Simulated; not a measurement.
Computed with an electronic-structure code on PBE0-D4/def2-TZVP structures; ΔE is electronic, products minus reactants. CCSD(T)/CBS is the MP2 limit (def2-TZVPP, def2-QZVPP) plus CCSD(T) − MP2 in def2-TZVPP, frozen cores. This one scheme is used for every species. DFT in def2-TZVPP. B3LYP here is the variant with VWN-RPA as its local correlation; programs differ in this. Each species was taken in one conformer, which may not be the lowest.

`O[SiH](O)CF` → `CF` + `O[Si]O`  (silylene formation by 1,1-elimination)

```tsv
level	ΔE (kJ/mol)	difference from CCSD(T)/CBS
PBE-D4	105.7	-8.7
r2SCAN-D4	127.0	12.6
PBE0-D4	120.2	5.8
B3LYP-D4	105.9	-8.5
ωB97X-V	122.8	8.4
ωB97M-V	107.1	-7.3
B2PLYP	104.2	-10.2
PBE	97.9	-16.5
r2SCAN	124.9	10.5
PBE0	113.4	-1.0
B3LYP	93.4	-21.0
HF/def2-TZVPP	110.1	-4.3
MP2/def2-TZVPP	119.3	4.9
SCS-MP2/def2-TZVPP	112.6	-1.8
CCSD/def2-TZVPP	109.6	-4.8
CCSD(T)/def2-TZVPP	109.5	-4.9
HF/def2-QZVPP	109.7	-4.7
MP2/def2-QZVPP	122.0	7.6
SCS-MP2/def2-QZVPP	115.9	1.5
HF/CBS(def2)	109.7	-4.7
MP2/CBS(def2)	124.3	9.9
CCSD/CBS(def2)	114.5	0.1
CCSD(T)/CBS	114.4	0
```

Largest T1 diagnostic among the species: 0.015.

The D4 term adds +12.5 kJ/mol with B3LYP and +6.8 kJ/mol with PBE0; it sums over pairs of atoms, weighted by their polarisabilities, and B3LYP, whose exchange is more repulsive, gets the larger term. From PBE to PBE0 (25 % exact exchange), in def2-TZVPP and without D4, ΔE moves by +15.5 kJ/mol.

CCSD(T)/CBS has its own doubt, a few kJ/mol and more with outer-core shells, so smaller differences from it don't rank the levels.

Wall-clock times of runs on species here (5 to 10 atoms): PBE0-D4/def2-TZVPP single point (3 runs), 0.55 to 2.4 s each on 2 to 4 threads; wB97X-V/def2-TZVPP single point (3 runs), 1.8 to 6.5 s each on 2 to 4 threads; CCSD(T)/def2-TZVPP single point (3 runs), 1.5 s to 2.2 min each on 2 to 4 threads; CCSD(T)/def2-QZVPP single point (2 runs), 16 s to 2.1 min each on 2 threads. The processor was Arm Neoverse V1 (where recorded). Some hosts were shared, so the times are rough. The program was a development build.
